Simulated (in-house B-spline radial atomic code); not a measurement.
Orbital energies and mean radii along the 9-electron series, configuration [He] 2s2 2p5. The effective charge is n√(-2ε), a non-relativistic measure. Computed with an all-electron radial atomic-structure program (B-spline basis): Dirac-Hartree-Fock, average of the configuration, finite nuclei.

```tsv
ion	Z	energy of 2p1/2 (Eh)	mean radius of 2p1/2 (bohr)	energy of 1s1/2 (Eh)	mean radius of 1s1/2 (bohr)	energy of 2s1/2 (Eh)	mean radius of 2s1/2 (bohr)	effective charge of 2p1/2
Lr94+	103	-1472.92	0.036691	-6086.46	0.011412	-1499.84	0.046275	108.55
Rf95+	104	-1512.52	0.036002	-6236.97	0.011225	-1539.78	0.045504	110
Db96+	105	-1553.12	0.035321	-6390.68	0.011041	-1580.69	0.044744	111.47
Sg97+	106	?	?	?	?	?	?	?
Bh98+	107	?	?	?	?	?	?	?
Hs99+	108	-1681.29	0.033318	-6872.1	0.010499	-1709.58	0.042518	115.98
```

(1) Fill in the row of Sg97+.

(2) Fill in the row of Bh98+.

(3) How does the screening of 2p1/2 change?

## Answers

(1) energy of 2p1/2 (Eh): -1594.75; mean radius of 2p1/2 (bohr): 0.034646; energy of 1s1/2 (Eh): -6547.68; mean radius of 1s1/2 (bohr): 0.010858; energy of 2s1/2 (Eh): -1622.6; mean radius of 2s1/2 (bohr): 0.043993; effective charge of 2p1/2: 112.95.

(2) energy of 2p1/2 (Eh): -1637.46; mean radius of 2p1/2 (bohr): 0.033979; energy of 1s1/2 (Eh): -6708.08; mean radius of 1s1/2 (bohr): 0.010678; energy of 2s1/2 (Eh): -1665.54; mean radius of 2s1/2 (bohr): 0.043251; effective charge of 2p1/2: 114.45.

(3) Z less the effective charge goes from -5.55 at Z = 103 to -7.98 at Z = 108.

Timing: 6 timed runs behind this took 0.3 to 0.67 s of wall time each (median 0.38 s), on one thread (processor not recorded).
